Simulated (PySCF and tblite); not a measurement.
Computed ¹H and ¹³C shifts (ppm) of 5 molecules with 5 carbons each, averaged over conformers at 298.15 K: GIAO PBE0/pcSseg-1 (IEF-PCM, chloroform) on GFN2-xTB geometries, unscaled, against TMS (¹H), TMS (¹³C) at the same level; H on other atoms than carbon is left out (PySCF, tblite).

P. ¹H: 4.65 (1H), 2.15 (2H), 2.08 (2H), 2.07 (2H), 1.85 (2H) ¹³C: 70.3 (1C), 42.3 (2C), 24.4 (2C)
Q. ¹H: 5.44 (1H), 2.06 (2H), 1.95 (2H), 1.82 (2H), 1.51 (2H) ¹³C: 100.0 (1C), 39.1 (2C), 29.8 (2C)
R. ¹H: 6.66 (1H), 4.33 (1H), 4.27 (1H), 4.17 (1H), 1.27 (6H) ¹³C: 160.3 (1C), 89.7 (1C), 74.3 (1C), 24.0 (2C)
S. ¹H: 7.35 (1H), 6.32 (1H), 2.32 (3H), 2.18 (3H) ¹³C: 204.3 (1C), 157.9 (1C), 137.4 (1C), 31.6 (1C), 23.2 (1C)
T. ¹H: 4.21 (4H), 2.45 (4H) ¹³C: 216.9 (1C), 74.2 (2C), 48.7 (2C)

The molecules:
1. C₅H₈O, SMILES C/C=C/C(C)=O
2. tetrahydropyran-4-one, C5H8O2, SMILES O=C1CCOCC1
3. C5H9Br, SMILES BrC1CCCC1
4. C₅H₉F, SMILES FC1CCCC1
5. C₅H₁₀O, SMILES C=COC(C)C

Q: Which spectrum belongs to which molecule?

A: P is 3; Q is 4; R is 5; S is 1; T is 2.

Assigned:
1. [CH3:1]/[CH:2]=[CH:3]/[C:4]([CH3:5])=[O:6]: ¹³C: 204.3 (C4), 157.9 (C2), 137.4 (C3), 31.6 (C5), 23.2 (C1) ppm.
2. [O:1]=[C:2]1[CH2:3][CH2:4][O:5][CH2:6][CH2:7]1: ¹³C: 216.9 (C2), 74.2 (C4/C6), 48.7 (C3/C7) ppm.
3. [Br:1][CH:2]1[CH2:3][CH2:4][CH2:5][CH2:6]1: ¹³C: 70.3 (C2), 42.3 (C3/C6), 24.4 (C4/C5) ppm.
4. [F:1][CH:2]1[CH2:3][CH2:4][CH2:5][CH2:6]1: ¹³C: 100.0 (C2), 39.1 (C3/C6), 29.8 (C4/C5) ppm.
5. [CH2:1]=[CH:2][O:3][CH:4]([CH3:5])[CH3:6]: ¹³C: 160.3 (C2), 89.7 (C1), 74.3 (C4), 24.0 (C5/C6) ppm.

Unscaled shifts at such levels can be off by 15 ppm or more for ¹³C and 0.8 ppm for ¹H.

For scale, the study of C/C=C/C(C)=O took 110 s on 1 thread of Arm Neoverse V2, shared host (rough), launched as `OMP_NUM_THREADS=1 python ens_run.py task.json out`.
